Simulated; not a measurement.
Species: Pr13+. Configuration: [Kr] 4d9 5s1 (not the ground configuration).

Method: Dirac Kohn-Sham, Wu-Cohen GGA, spin-unpolarised, spherical densities, point nucleus; open shells are shared between the two j in proportion to 2j + 1; computed with a radial shooting solver on a logarithmic mesh with Libxc functionals.

Energy parts (hartree):
| part | energy |
|---|---|
| total | -9190.5134 |
| kinetic | 9890.1344 |
| electron-nucleus | -22000.5290 |
| Hartree | 3126.7888 |
| exchange-correlation | -206.9076 |

Orbitals (lengths in bohr, moments of r in powers of bohr):
| orbital | occ. | eigenvalue (hartree) | <r^2> | small-component weight |
|---|---|---|---|---|
| 1s1/2 | 2 | -1544.571 | 0.0007897 | 4.78e-02 |
| 2s1/2 | 2 | -256.2056 | 0.01248 | 1.04e-02 |
| 2p1/2 | 2 | -242.6836 | 0.009130 | 1.05e-02 |
| 2p3/2 | 4 | -224.9581 | 0.01039 | 9.80e-03 |
| 3s1/2 | 2 | -62.54906 | 0.08453 | 3.21e-03 |
| 3p1/2 | 2 | -56.79797 | 0.07945 | 3.16e-03 |
| 3p3/2 | 4 | -53.27925 | 0.08684 | 2.98e-03 |
| 3d3/2 | 4 | -43.23777 | 0.07069 | 2.86e-03 |
| 3d5/2 | 6 | -42.47916 | 0.07277 | 2.80e-03 |
| 4s1/2 | 2 | -19.40426 | 0.4185 | 1.04e-03 |
| 4p1/2 | 2 | -17.21631 | 0.4398 | 9.82e-04 |
| 4p3/2 | 4 | -16.40671 | 0.4746 | 9.27e-04 |
| 4d3/2 | 3.6 | -12.77389 | 0.5286 | 8.00e-04 |
| 4d5/2 | 5.4 | -12.62251 | 0.5404 | 7.86e-04 |
| 5s1/2 | 1 | -8.49477 | 1.666 | 3.71e-04 |
| 5p1/2 | 0 | -7.68522 | 1.836 | 3.43e-04 |
| 5p3/2 | 0 | -7.45823 | 1.946 | 3.30e-04 |
| 6s1/2 | 0 | -4.83938 | 4.770 | 1.89e-04 |

The highest occupied level is 5s1/2 at -231.15 eV. The density falls to 0.001 e/bohr^3 at r = 2.18 bohr.

Run on one thread of a shared host, so times are rough (Intel(R) Xeon(R) Platinum 8375C CPU @ 2.90GHz): 0.14 s of CPU time, 0.14 s wall, 14 iterations on 2476 mesh points.
